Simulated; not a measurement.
Correlation energies from several functionals, in hartree. Species: Ra [Rn] 7s2; Sb [Kr] 4d10 5s2 5p3; Se+ [Ar] 3d10 4s2 4p3. All-electron calculation, non-relativistic Kohn-Sham, exchange-only LDA, spin-polarised, spherical densities, point nucleus. Program: a radial shooting solver on a logarithmic mesh with Libxc functionals. Every spin shell is full or empty, so the densities are truly spherical. Functionals are evaluated on that one density, not self-consistently.

functional,Ra,Sb,Se+
PW92,-9.1798,-4.8305,-2.9831
Wigner,-4.7322,-2.6476,-1.6811
PBE,-5.4232,-2.6985,-1.5834
PBEsol,-6.0682,-3.0552,-1.8140
AM05,-8.6592,-4.5022,-2.7557
revTPSS,-5.4697,-2.7322,-1.6106
SCAN,-5.4675,-2.6993,-1.5929
r2SCAN,-5.4880,-2.7161,-1.6051
B95,-6.7552,-3.2801,-1.9012
Tao-Mo,-5.3044,-2.6053,-1.5116

Time and hardware: 3 timed runs behind this needed 0.26 to 0.42 s of wall time each, on one thread (processor not recorded).
